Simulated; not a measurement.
The numbers below are computed, except where a source is named.
I, configuration [Kr] 4d10 5s2 5p5. Level of theory: Dirac Kohn-Sham, PBEsol, spin-unpolarised, spherical densities, finite nucleus; open shells are shared between the two j in proportion to 2j + 1; Fermi nuclear charge, rms radius 4.75 fm (a radial shooting solver on a logarithmic mesh with Libxc functionals).

Spin-orbit splittings of the eigenvalues, e(l+1/2) - e(l-1/2), with zeta = 2 splitting/(2l+1) and mean radii in bohr:

shell,occ.,splitting (eV),zeta (eV),<r> j=l-1/2,<r> j=l+1/2
2p,6,298.5,199.0,0.09849,0.1042
3p,6,56.16,37.44,0.3042,0.3157
3d,10,11.82,4.726,0.2866,0.2902
4p,6,10.97,7.316,0.7729,0.8013
4d,10,1.717,0.6866,0.9153,0.9269
5p,5,1.012,0.6746,2.386,2.511

The calculation behind this needed 0.14 s (wall time) on one thread (processor not recorded).
